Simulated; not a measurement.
Results of a calculation; reference values are marked as such.
All-electron atom: Am2+ in [Rn] 5f7.

Code: a radial shooting solver on a logarithmic mesh with Libxc functionals. Model: scalar-relativistic Kohn-Sham, PBEsol, spin-polarised, spherical densities, finite nucleus; open shells are filled with parallel spins first (spin-orbit coupling, left out, can overturn this in heavy ions); Fermi nuclear charge, rms radius 5.9048 fm.

Energy parts (eV):
part                       energy
total                  -826094.82
kinetic                 983497.73
electron-nucleus      -2101275.37
Hartree                 305097.99
exchange-correlation    -13415.17

Orbitals (lengths in bohr, moments of r in powers of bohr; <r^-3> diverges for s and p1/2; r(max) is where P^2 peaks):
orbital  occ.  eigenvalue (eV)  <r^-3>    r(max)   <1/r>
1s down     1        -125372.9       -  0.007666   129.9
1s up       1        -125372.9       -  0.007666   129.9
2s up       1        -23745.88       -   0.04597   30.66
2s down     1        -23745.85       -   0.04597   30.66
2p up       3        -19519.50   54480   0.03962   25.17
2p down     3        -19519.47   54480   0.03962   25.17
3s up       1        -6066.701       -    0.1304   11.27
3s down     1        -6065.984       -    0.1304   11.27
3p up       3        -4901.979   13380    0.1339   9.736
3p down     3        -4901.229   13380    0.1339   9.737
3d up       5        -3936.877    1444    0.1096   8.999
3d down     5        -3936.285    1444    0.1096   9.000
4s up       1        -1582.984       -    0.2897   4.931
4s down     1        -1582.497       -    0.2897   4.930
4p up       3        -1202.745    3580    0.3111   4.304
4p down     3        -1202.323    3579    0.3112   4.303
4d up       5        -836.1374   354.3    0.3138   3.887
4d down     5        -835.6720   354.3    0.3139   3.887
4f up       7        -453.8715   80.31    0.2707   3.548
4f down     7        -453.1603   80.31    0.2708   3.548
5s up       1        -366.2741       -    0.5971   2.247
5s down     1        -363.9412       -    0.5962   2.254
5p up       3        -246.9638   876.0    0.6652   1.928
5p down     3        -243.9301   885.0    0.6637   1.936
5d up       5        -125.7456   71.29    0.7483   1.606
5d down     5        -122.0408   72.24    0.7455   1.614
6s up       1         -65.7008       -     1.264  0.9558
6s down     1         -61.9618       -     1.269  0.9445
6p up       3         -37.5243   137.2     1.523  0.7509
6p down     3         -34.6808   128.6     1.540  0.7331
5f up       7         -17.3394   7.360    0.9595   1.028
5f down     0         -13.6421   7.020    0.9577  0.9982

The highest occupied level is 5f up at -17.339 eV. Summed over all electrons, <r^2> = 55.86 bohr^2, which gives a Langevin (diamagnetic) susceptibility term of -44.2 x 10^-6 cm^3/mol.

Timing: the calculation behind this took 0.32 s (wall time) on one thread (processor not recorded).
